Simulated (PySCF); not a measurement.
**Multinuclear NMR of C$_{7}$H$_{13}$NO$_{2}$**

Molfile (atoms numbered from 1):
```
C7H13NO2
     RDKit          3D

 23 22  0  0  0  0  0  0  0  0999 V2000
    2.4014    2.2084   -1.0022 C   0  0  0  0  0  0  0  0  0  0  0  0
    1.8141    1.1119   -0.2781 N   0  0  0  0  0  0  0  0  0  0  0  0
    2.4501    0.4974    0.7469 C   0  0  0  0  0  0  0  0  0  0  0  0
    3.5595    0.8306    1.1287 O   0  0  0  0  0  0  0  0  0  0  0  0
    1.7151   -0.6128    1.3903 C   0  0  0  0  0  0  0  0  0  0  0  0
    0.4922   -1.0753    1.1238 C   0  0  0  0  0  0  0  0  0  0  0  0
   -0.3169   -0.6108    0.1467 O   0  0  0  0  0  0  0  0  0  0  0  0
   -1.6556   -1.1010    0.1233 C   0  0  0  0  0  0  0  0  0  0  0  0
   -2.1907   -0.8623   -1.2832 C   0  0  0  0  0  0  0  0  0  0  0  0
   -2.5000   -0.3886    1.1779 C   0  0  0  0  0  0  0  0  0  0  0  0
    2.5303    1.9542   -2.0570 H   0  0  0  0  0  0  0  0  0  0  0  0
    3.3758    2.4072   -0.5577 H   0  0  0  0  0  0  0  0  0  0  0  0
    1.7797    3.1038   -0.9257 H   0  0  0  0  0  0  0  0  0  0  0  0
    0.9026    0.7836   -0.5528 H   0  0  0  0  0  0  0  0  0  0  0  0
    2.2693   -1.0892    2.1839 H   0  0  0  0  0  0  0  0  0  0  0  0
    0.0905   -1.9036    1.7028 H   0  0  0  0  0  0  0  0  0  0  0  0
   -1.6411   -2.1813    0.3352 H   0  0  0  0  0  0  0  0  0  0  0  0
   -3.1911   -1.2748   -1.3739 H   0  0  0  0  0  0  0  0  0  0  0  0
   -1.5431   -1.3383   -2.0151 H   0  0  0  0  0  0  0  0  0  0  0  0
   -2.2268    0.2042   -1.4909 H   0  0  0  0  0  0  0  0  0  0  0  0
   -3.5111   -0.7855    1.1753 H   0  0  0  0  0  0  0  0  0  0  0  0
   -2.0710   -0.5276    2.1682 H   0  0  0  0  0  0  0  0  0  0  0  0
   -2.5380    0.6770    0.9649 H   0  0  0  0  0  0  0  0  0  0  0  0
  1  2  1  0
  2  3  1  0
  3  4  2  0
  3  5  1  0
  5  6  2  0
  6  7  1  0
  7  8  1  0
  8  9  1  0
  8 10  1  0
  1 11  1  0
  1 12  1  0
  1 13  1  0
  2 14  1  0
  5 15  1  0
  6 16  1  0
  8 17  1  0
  9 18  1  0
  9 19  1  0
  9 20  1  0
 10 21  1  0
 10 22  1  0
 10 23  1  0
M  END
```

PySCF 2.14 calculation with NMR shieldings at PBE0/pcSseg-1/GIAO and GFN2-xTB structure; one conformer, no relativistic terms, no solvent model, fast rotation and ring inversion assumed for equivalent nuclei.

Task: Predict the 15N NMR data.

Result: 
```json
{"atoms": "N2", "environment": "amide-type nitrogen", "σ (ppm)": "147.0", "δ (ppm)": "-283.5"}
```

Shieldings were converted by a linear fit to measured shifts: 15N (scatter 6.3 ppm rms vs CH3NO2, solution or neat liquid). Occasional misses reach two or three times the rms, and more in compound classes unlike the fitted ones.

On a 500 MHz spectrometer 15N resonates near 50.7 MHz, so 1 ppm is 50.7 Hz.

Task: Predict the 17O NMR data.

Result: 
```
atoms                 environment  σ (ppm)  δ (ppm)
   O4  amide-type carbonyl oxygen    -65.3    326.2
   O7                ether oxygen    176.3    106.1
```

Shieldings were converted by a linear fit to measured shifts: 17O (scatter 10.7 ppm rms, 12.2 ppm with the 3 outliers that the fit left out vs liquid water, solution or neat liquid). Occasional misses reach two or three times the rms, and more in compound classes unlike the fitted ones.

On a 500 MHz spectrometer 17O resonates near 67.8 MHz, so 1 ppm is 67.8 Hz.

Hydrogen bonding in solution shields acid and N–H amide carbonyl oxygens by tens of ppm.

Run time: the PBE0/pcSseg-1 NMR shielding run behind this (23 atoms in its input) took 95 s of wall time on one thread of Arm Neoverse N1, with a peak memory of 1.1 GiB. The host was shared with other jobs.
